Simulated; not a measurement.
Reaction (formal exchange of groups at a C–C bond): `CC[CH2][SbH2]` + `CCC(C)CC` → `CCCC(CC)CC` + `[CH3][SbH2]`

Gas-phase electronic energies from the program, PBE0-D4/def2-TZVP geometries. CCSD(T)/CBS is the MP2 limit (def2-TZVPP, def2-QZVPP) plus CCSD(T) − MP2 in def2-TZVPP, frozen cores. Functionals use def2-TZVPP. Elements past krypton have def2 core potentials. For Sb outer-core shells are correlated without core-valence functions, which leaves a few kJ/mol of doubt a bond. One conformer a species, not always the lowest.

```csv
level,ΔE (kJ/mol)
PBE,0.7
HF/def2-TZVPP,-1.0
```

Question: What does CCSD(T)/CBS give? (An estimate is asked.)

Answer: The calculation gave: -1.9 kJ/mol. The listed levels differ from it by 2.6, 0.9 kJ/mol.

Largest T1 diagnostic among the species: 0.013.

CCSD(T)/CBS has its own doubt, a few kJ/mol and more with outer-core shells, so smaller differences from it don't rank the levels.

Wall-clock times of runs on species here: CCSD(T)/def2-TZVPP single point (4 runs), 12 s to 3.1 min each. They ran on 2 to 6 threads of AMD EPYC 7R13 or Intel Xeon Platinum 8259CL (where recorded), plus one NVIDIA H100 GPU for 2 of the runs. Some shared hosts and GPUs; development build.
